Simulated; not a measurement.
Results of a calculation; reference values are marked as such.
The praseodymium ion Pr2+, 57 electrons, occupied as [Kr] 4d10 4f3 5s2 5p4 6p2 (not the ground configuration).

Code: a radial shooting solver on a logarithmic mesh with Libxc functionals. Model: Dirac Kohn-Sham, LDA (Slater exchange, Perdew-Wang correlation), spin-unpolarised, spherical densities, finite nucleus; open shells fill j = l - 1/2 first; Fermi nuclear charge, rms radius 4.8919 fm.

Energy parts (eV):
total: -251239.93
kinetic: 270147.80
electron-nucleus: -611896.74
Hartree: 96196.83
exchange-correlation: -5687.82

Orbitals (lengths in bohr, moments of r in powers of bohr; <r^-3> diverges for s and p1/2; r(max) is where P^2 peaks):
orbital  occ.  eigenvalue (eV)  <r^-3>      <r^2>   r(max)
1s1/2       2        -41757.24       -  0.0007908  0.01543
2s1/2       2        -6736.580       -    0.01249  0.08748
2p1/2       2        -6371.445       -   0.009137  0.06651
2p3/2       4        -5889.783    7504    0.01039  0.07187
3s1/2       2        -1471.540       -    0.08488   0.2496
3p1/2       2        -1315.796       -    0.07975   0.2362
3p3/2       4        -1220.404    1527    0.08721   0.2478
3d3/2       4        -947.4554   251.9    0.07100   0.1984
3d5/2       6        -926.8677   228.3    0.07311   0.2017
4s1/2       2        -311.3088       -     0.4384   0.5794
4p1/2       2        -253.0315       -     0.4673   0.5876
4p3/2       4        -232.3849   331.2     0.5092   0.6127
4d3/2       4        -136.4974   45.25     0.6054   0.6313
4d5/2       6        -132.8777   40.55     0.6223   0.6396
5s1/2       2         -62.0688       -      2.422    1.339
5p1/2       2         -45.7740       -      2.989    1.456
5p3/2       2         -42.5902   50.97      3.265    1.521
4f5/2       3         -25.0817   4.746      1.406   0.6872
4f7/2       0         -24.7054   4.610      1.435   0.6924
5d3/2       0         -20.6162   4.380      6.043    1.945
5d5/2       0         -20.2699   3.921      6.207    1.972
6s1/2       0         -17.6806       -      12.79    3.145
6p1/2       2         -13.6118       -      16.84    3.612
6p3/2       0         -13.0368   9.345      18.01    3.751
5f5/2       0          -6.3671  0.2173      28.12    4.412
5f7/2       0          -6.3500  0.2162      28.29    4.427
7p1/2       0          -5.8175       -      60.42    7.246
7p3/2       0          -5.6121   3.340      64.04    7.465

The highest occupied level is 6p1/2 at -13.612 eV. The configuration is held as typed, so some empty levels lie below it. Summed over all electrons, <r^2> = 66.75 bohr^2, which gives a Langevin (diamagnetic) susceptibility term of -52.9 x 10^-6 cm^3/mol. The density falls to 0.001 e/bohr^3 at r = 5.14 bohr.

Time and hardware: the run behind this took 0.18 s of wall time on one thread (processor not recorded).
